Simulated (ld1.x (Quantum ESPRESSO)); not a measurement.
## Plane-wave convergence, TM potential for thulium (Tm)

```
Element                 : thulium
Generator               : ld1.x (Quantum ESPRESSO) 7.5
Type                    : norm-conserving Troullier–Martins (Kleinman–Bylander form)
Functional              : PBE
Relativity              : scalar-relativistic
Frozen core             : [Kr] 4d10
Valence charge          : 23
Reference configuration : 4f13 5s2 5p6 5d0.5 6s1.5 6p0
Partial waves           : 5p (bound): rc 1.55 bohr; 5d (bound): rc 3.20 bohr; 4f (bound): rc 1.44 bohr; 5s (bound): rc 1.55 bohr
Local potential         : the s channel
Core correction         : Bessel-smoothed model core inside 0.55 bohr
```

Occupied shells without a wave of their own: 6s. They enter only through the test configuration that unscreens the potential, and ld1.x also counts them in the model core charge.

The pseudo-atom Hamiltonian at the reference potential is diagonalised in spherical Bessel functions j_l(qr) that vanish at 20 bohr, with q² up to the cutoff. All-electron valence levels (Ry): 5p -1.9596, 6p -0.0854, 5d -0.0543, 4f -0.2103, 5s -3.9033, 6s -0.2827.

How do the lowest levels (Ry) of each channel move with the cutoff, and are there ghosts?

```tsv
cutoff (Ry)	p #1	p #2	p #3	d #1	f #1	f #2	s #1	s #2	s #3	Σ f·Δε (mRy)
8	-1.7640	-0.0748	0.0417	-0.0282	0.0841	0.2007	-3.5260	-0.2684	-0.0077	5808.6
25	-1.9250	-0.0840	0.0379	-0.0542	0.0841	0.2006	-3.8670	-0.2901	-0.0109	4115.0
50	-1.9577	-0.0857	0.0373	-0.0543	0.0841	0.2006	-3.8945	-0.2937	-0.0114	3858.3
100	-1.9596	-0.0858	0.0372	-0.0543	0.0841	0.2004	-3.9029	-0.2944	-0.0115	3829.1
180	-1.9597	-0.0858	0.0372	-0.0543	-0.2019	0.0842	-3.9033	-0.2945	-0.0115	109.5
400	-1.9597	-0.0858	0.0372	-0.0543	-0.2104	0.0842	-3.9033	-0.2945	-0.0115	0.0
```

Result: no extra level below or beside the all-electron valence levels (p, d, f, s tested); 10 mRy is reached at 230 Ry and 1 mRy at over 300 Ry.

ld1.x takes every shell without a wave as core, so the model core holds the 6s electrons as well and exchange and correlation see them twice. This cancels in the reference configuration, but the file is broken for other ones, and its errors say nothing about a proper core correction. 1 of 7 tests not solved or not reliable.

Cost: the run behind this took 3 s of wall time on one thread (processor not recorded).
